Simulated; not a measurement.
All-electron atom: the astatine ion At11+ in [Xe] 4f14 5d6 (the NIST ground configuration). Method: scalar-relativistic Kohn-Sham, PBEsol, spin-polarised, spherical densities, finite nucleus; open shells are filled with parallel spins first (spin-orbit coupling, left out, can overturn this in heavy ions); Fermi nuclear charge, rms radius 5.5391 fm; computed with a radial shooting solver on a logarithmic mesh with Libxc functionals.

Unscreened Slater integrals over Kohn-Sham orbitals (eV). They are taken over the spin-up orbitals.

F0(5d,5d): 24.291
F2(5d,5d): 13.047
F4(5d,5d): 8.9283
F0(5d,5p): 26.000
F2(5d,5p): 13.710
G1(5d,5p): 17.029
G3(5d,5p): 10.783
F0(5d,5s): 27.023
G2(5d,5s): 12.009
F0(5p,5p): 28.275
F2(5p,5p): 15.362
F0(5p,5s): 29.714
G1(5p,5s): 19.951
F0(5s,5s): 31.506

Derived for the open shells (J is the average intra-shell exchange parameter used in DFT+U). 5d: Racah B = F2/49 - 5 F4/441 = 0.1650 eV, C = 35 F4/441 = 0.7086 eV, C/B = 4.29, F4/F2 = 0.684, J = (F2 + F4)/14 = 1.570 eV.

Time and hardware: the run behind this needed 0.32 s (wall time) on one thread (processor not recorded).
